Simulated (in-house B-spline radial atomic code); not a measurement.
**Ionising Rf⁵⁺ with different functionals**

Computed with an all-electron radial atomic-structure program (B-spline basis): four-component Dirac-Coulomb Hamiltonian, Fermi nucleus of rms radius 5.95324 fm, spin-restricted, spherical fractional occupations for the functionals. The ionisation energy is the difference of two self-consistent energies, [Rn] 5f13 → [Rn] 5f12, without Breit or QED terms; ε is the level of the shell that loses the electron (mean over j). The electron is taken from both j subshells in proportion to 2j + 1, so the result is a j average, not the step between ground levels.

Hybrids are left out here: with spherical fractional occupations of an open shell their exact exchange keeps a self-interaction that integer-occupation calculations don't have.

```json
{"method": "LDA VWN5", "rung": "LDA", "ΔSCF (eV)": "85.06", "-ε(5f) (eV)": "75.06"}
{"method": "relativistic LDA", "rung": "LDA", "ΔSCF (eV)": "85.30", "-ε(5f) (eV)": "75.29"}
{"method": "LDA PW92", "rung": "LDA", "ΔSCF (eV)": "85.05", "-ε(5f) (eV)": "75.05"}
{"method": "LDA exchange-only", "rung": "LDA", "ΔSCF (eV)": "?", "-ε(5f) (eV)": "?"}
{"method": "PBE", "rung": "GGA", "ΔSCF (eV)": "84.79", "-ε(5f) (eV)": "74.78"}
{"method": "PBEsol", "rung": "GGA", "ΔSCF (eV)": "84.82", "-ε(5f) (eV)": "74.81"}
{"method": "BLYP", "rung": "GGA", "ΔSCF (eV)": "84.50", "-ε(5f) (eV)": "74.50"}
{"method": "RPBE", "rung": "GGA", "ΔSCF (eV)": "84.74", "-ε(5f) (eV)": "74.72"}
{"method": "PW91", "rung": "GGA", "ΔSCF (eV)": "84.87", "-ε(5f) (eV)": "74.86"}
{"method": "BP86", "rung": "GGA", "ΔSCF (eV)": "84.87", "-ε(5f) (eV)": "74.86"}
{"method": "AM05", "rung": "GGA", "ΔSCF (eV)": "84.85", "-ε(5f) (eV)": "74.84"}
{"method": "OLYP", "rung": "GGA", "ΔSCF (eV)": "?", "-ε(5f) (eV)": "?"}
```

(1) What does LDA exchange-only give?

(2) What does OLYP give?

(3) How do they compare with the NIST value?

Results:

(1) ΔSCF 83.07 eV, and -ε(5f) = 73.10 eV.

(2) ΔSCF 85.39 eV, and -ε(5f) = 75.34 eV.

(3) NIST lists 77 eV ± 2 (tabulated theory, ground level to ground level). Errors run from +6.07 to +8.39 eV. The correlated functionals all miss on the same side by more than they spread, so the cause is common to them (Breit-QED terms, spin polarisation, the choice among j levels, multiplet and fine-structure energies, or a listed next ion that isn't the cheapest removal here) and closeness doesn't rank the functionals.

Timing: 12 timed runs behind this took 2.4 to 2.9 s of wall time each (median 2.6 s), on one thread (processor not recorded).
